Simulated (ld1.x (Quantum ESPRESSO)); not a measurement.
BLYP TM semilocal dataset for fluorine, scalar-relativistic all-electron reference.

ld1.x (Quantum ESPRESSO) 7.5 input, shortened:

```
&input
   title='F', zed=9., rel=1, dft='BLYP', iswitch=3,
   config='[He] 2s2 2p4.75 3d-2'
 /
 &inputp
   pseudotype=1, tm=.true., lloc=0,
   nlcc=.true., rcore=0.65
 /
3
2P  2  1   4.75   0.00  1.28  1.28  0.0
3D  3  2  -2.00  -0.20  0.96  0.96  0.0
2S  1  0   2.00   0.00  0.76  0.76  0.0
 &test
   configts(1)='2s2 2p4.75'
 /
```

Problem. Does the generator finish with these settings?

Solution. Yes, a potential is produced and its reference levels are reproduced.

Problem. Estimate the cutoffs (Ry, on a coarse ladder) from which the occupation-weighted sum of valence levels, in a spherical-Bessel basis at the reference potential, stays within 10 and 1 mRy of its value at 400 Ry.

Solution. 140 Ry and 230 Ry.

Problem. Which valence shell sets the plane-wave cutoff?

Solution. 2s: its level needs 230 Ry to come within 1 mRy, against 90 Ry for 2p.

Problem. Tests: 2s2 2p5; 2s2 2p4; 2s2 2p3; 2s2 2p5.3; 2s1 2p5; 2s2 2p2; 2s1 2p6. Which has the largest error in its energy relative to the reference configuration, and how large is it?

Solution. 2s2 2p2, with +407 meV (all-electron minus pseudo) on +115.24 eV.

The run behind this took 2.6 s on one thread (processor not recorded).
